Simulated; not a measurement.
Results of a calculation; reference values are marked as such.
The protactinium ion Pa+, configuration [Rn] 7s2 7p2 (not the ground configuration).

Level of theory: non-relativistic Kohn-Sham, PBEsol, spin-polarised, spherical densities, point nucleus; open shells are filled with parallel spins first (spin-orbit coupling, left out, can overturn this in heavy ions); relativity is left out, which matters for an element this heavy (a radial shooting solver on a logarithmic mesh with Libxc functionals).

Energy parts (eV):
total: -680409.47
kinetic: 680259.31
electron-nucleus: -1612045.03
Hartree: 262834.22
exchange-correlation: -11457.97

Orbitals (lengths in bohr, moments of r in powers of bohr; <r^-3> diverges for s and p1/2; r(90%) holds 90 % of the orbital's charge):
orbital,occ.,eigenvalue (eV),r(90%),<r^-3>
1s up,1,-98192.53,0.0295,-
1s down,1,-98192.52,0.0295,-
2s up,1,-17007.35,0.107,-
2s down,1,-17007.35,0.107,-
2p up,3,-16449.12,0.0946,27180
2p down,3,-16449.11,0.0946,27180
3s up,1,-4286.007,0.252,-
3s down,1,-4285.999,0.252,-
3p up,3,-4013.594,0.244,6133
3p down,3,-4013.585,0.244,6133
3d up,5,-3504.282,0.220,1114
3d down,5,-3504.273,0.220,1114
4s up,1,-1090.717,0.528,-
4s down,1,-1090.702,0.528,-
4p up,3,-965.6852,0.534,1571
4p down,3,-965.6697,0.534,1571
4d up,5,-732.7147,0.542,261.2
4d down,5,-732.6987,0.542,261.2
4f up,7,-410.7054,0.550,66.45
4f down,7,-410.6894,0.550,66.45
5s up,1,-256.4083,1.08,-
5s down,1,-256.3732,1.08,-
5p up,3,-208.3931,1.14,371.7
5p down,3,-208.3556,1.14,371.7
5d up,5,-124.6786,1.29,51.45
5d down,5,-124.6300,1.29,51.47
6s up,1,-53.8164,2.30,-
6s down,1,-53.7043,2.30,-
6p up,3,-39.1867,2.55,72.19
6p down,3,-39.0794,2.55,72.18
7s up,1,-12.2618,5.16,-
7s down,1,-11.3059,5.14,-
7p up,2,-8.7307,5.92,11.73
7p down,0,-7.6821,6.02,11.96

The highest occupied level is 7p up at -8.731 eV. Summed over all electrons, <r^2> = 116.7 bohr^2, which gives a Langevin (diamagnetic) susceptibility term of -92.5 x 10^-6 cm^3/mol. The spin density at the nucleus is -0.998 e/bohr^3 (1s -0.038, 2s 0.004, 3s 0.007, 4s -0.004, 5s 0.003, 6s 0.114, 7s -1.084).

Run time: the run behind this needed 0.33 s of wall time on one thread (processor not recorded).
